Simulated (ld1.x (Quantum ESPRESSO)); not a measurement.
**Building the PAW potential for potassium (K) (PBE, scalar-relativistic).**

```json
{"Element": "potassium (K)", "Generator": "ld1.x (Quantum ESPRESSO) 7.5", "Type": "PAW", "Functional": "PBE", "Relativity": "scalar-relativistic", "Frozen core": "[Ne]", "Valence charge": "9", "Reference configuration": "3s2 3p6 3d1 4s0 4p0", "Partial waves": "3s (bound): rcut 1.70, rcutus 1.80 bohr; 4s (bound, empty): rcut 1.70, rcutus 1.80 bohr; 3p (bound): rcut 2.00, rcutus 2.05 bohr; 4p (bound, empty): rcut 2.00, rcutus 2.05 bohr; 3d (bound): rcut 4.25, rcutus 4.80 bohr; 3d channel at 0.5 Ry: rcut 4.25, rcutus 4.80 bohr", "Local potential": "all-electron potential smoothed inside 2.35 bohr (lloc = -1)", "Core correction": "a·sin(br)/r model core inside 1.80 bohr", "Augmentation charge": "PSQ, inside the norm-conserving radii"}
```

All-electron outer shells of the reference configuration (PBE, scalar-relativistic, ld1.x):

| shell | level (eV) | outermost node (bohr) | outermost maximum (bohr) |
| --- | --- | --- | --- |
| 2s | -354.93 | 0.11 | 0.32 |
| 2p | -281.65 | – | 0.26 |
| 3s | -36.82 | 0.48 | 1.08 |
| 3p | -20.30 | 0.45 | 1.15 |
| 4s | -3.10 | 1.58 | 3.83 |
| 4p | -1.49 | 1.86 | 6.01 |
| 3d | -0.63 | – | 7.71 |

Question: Is a potential produced?

Answer: No. ld1.x (Quantum ESPRESSO) 7.5 stopped with "invmat: error in DGETRF": the matrix B = ⟨φ|χ⟩ of the projectors is singular.

Run time: the calculation behind this lasted 0.12 s of wall time on one thread (processor not recorded).
